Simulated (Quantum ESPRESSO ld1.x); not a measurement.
Valence configurations of No II (all share [Rn]). Method: Dirac Kohn-Sham, PBE, spin-unpolarised, spherical densities, point nucleus; open shells fill j = l - 1/2 first; computed with ld1.x of Quantum ESPRESSO 7.5. Energies are relative to 5f14 7s1; eigenvalues in eV.

valence,E (eV),e(5f5/2),e(5f7/2),e(6d3/2),e(7p1/2),e(7s1/2)
5f14 7s1,0.000,-13.913,-11.580,-,-,-9.813
5f14 6d0.5 7s0.5,1.721,-13.387,-11.056,-6.105,-,-9.581
5f14 6d1,3.474,-12.928,-10.598,-5.849,-,-
5f13 7s2,3.993,-20.100,-17.654,-,-,-11.331
5f13 6d1 7s1,6.769,-18.632,-16.190,-7.801,-,-10.701
5f13 7s1 7p1,8.263,-21.297,-18.848,-,-7.693,-12.013
5f13 6d1 7p1,10.852,-19.801,-17.357,-8.666,-7.257,-
5f13 7p2,12.627,-22.445,-19.994,-,-8.236,-
5f12 6d2 7s1,16.823,-23.352,-20.803,-9.062,-,-11.388
5f12 6d1 7s1 7p1,19.222,-26.125,-23.569,-10.917,-8.098,-12.714

NIST lists [Rn] 5f14 7s1 as the ground configuration; this level of theory agrees among the configurations tried. The energies are those of spherical spin-averaged densities, not of single terms.

Cost: 10 timed runs behind this took 1.2 to 1.8 s of wall time each (median 1.4 s), on one thread (processor not recorded).
